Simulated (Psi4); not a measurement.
F4Nb, charge +1, singlet, geometry from GFN2-xTB (such geometries of metal compounds can be far from the true shape) (the multiplicity is a formal guess) (core potentials on Nb).

The Psi4 input:
```
memory 2 GB

molecule {
1 1
  Nb    0.00000000    0.00000000    0.00000000
  F     1.17246974    0.82655382   -1.02271078
  F     0.84174568   -1.10525698    1.08336747
  F    -1.12257521   -0.90821621   -1.00934735
  F    -0.89164022    1.18691937    0.94869067
}

set basis def2-svp
set scf_type pk
set puream true
set d_convergence 1e-8
set dft_radial_points 99
set dft_spherical_points 590

energy('bhhlyp')
print_variables()
```

Task: What does this run give for the total energy, number of basis functions, nuclear repulsion energy?

Result: 
```
Item                             Result
-------------------------  ------------
total energy               -455.6884 Eh
number of basis functions            87
nuclear repulsion energy    229.9655 Eh
```
